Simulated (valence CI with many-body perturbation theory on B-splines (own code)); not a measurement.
## Pa⁸⁴⁺ in brief

Level of theory: configuration interaction combined with many-body perturbation theory (CI+MBPT): five valence electrons over a frozen Dirac-Fock core [He], a basis of 9 s, 9 p, 8 d, 6 f, 3 g, 1 h functions for each j, with the one-electron correlation potential Σ1 (screened to all orders), the two-electron term Σ2, the three-electron term Σ3, Breit, model QED; selected single and double excitations, second order for the rest (own B-spline code, finite nucleus).

No measured spectrum was set against this ion. As an estimate, large intervals hold to a few tenths of a per cent, small ones and those within an open d or f shell to about a per cent. Among the levels kept, up to 1300 cm⁻¹ of a level comes from second order outside the variational space, and about a tenth of that is noise between levels of different J, which matters for small intervals.

Levels are named by their leading jj configuration (3d3/2^4 stands for four electrons in 3d with j = 3/2), which in mixed levels can hold well under half, so a name can repeat and another be missing.

Rates and lifetimes use the calculated energies. Strong lines usually hold to 10 to 20 %, long lifetimes can be off by a factor of two.

What is the ground level?

(2s^2 2p1/2^2 2p3/2) J=3/2, composition 49 % 2s2 2p3 2P° + 28 % 2s2 2p3 2D° + 23 % 2s2 2p3 4S°, g = 1.285.

Name the longest-lived excited levels whose lifetime is computed, and their main decay.

(2s^2 2p1/2 2p3/2^2) J=5/2 at 30300 × 10³ cm⁻¹ lives 12.2 ps, mostly by M1 to (2s^2 2p1/2^2 2p3/2) J=3/2; (2s^2 2p1/2 2p3/2^2) J=1/2 at 30917 × 10³ cm⁻¹ lives 4.10 ps, mostly by M1 to (2s^2 2p1/2^2 2p3/2) J=3/2; (2s^2 2p1/2 2p3/2^2) J=3/2 at 30129 × 10³ cm⁻¹ lives 2.19 ps, mostly by M1 to (2s^2 2p1/2^2 2p3/2) J=3/2.

What is the ionisation energy?

25970 eV; NIST lists 25970 ± 200 eV (theoretical).

How well does LS coupling describe the low levels?

Among the lowest 20 levels the leading LS term, summed over configurations, holds 64 % on average. For single configurations the figures are 64 % in LS and 100 % in jj coupling. Terms mix most in the J = 3/2 level at 116840 × 10³ cm⁻¹, where the leading one holds 36 %.

Among levels below 154190 × 10³ cm⁻¹, which E1 lines absorb most strongly from the ground level?

to (2s^2 2p1/2^2 3d5/2) J=5/2 at 0.08335 nm, f = 0.544; to (2s^2 2p1/2 2p3/2 3d3/2) J=5/2 at 0.06736 nm, f = 0.469; to (2s^2 2p1/2 2p3/2 3d3/2) J=3/2 at 0.06734 nm, f = 0.278.

Timing: the calculation behind this took 2.8 min of wall time on one thread of Arm Neoverse V1. The host was shared with other jobs, which can slow a run.
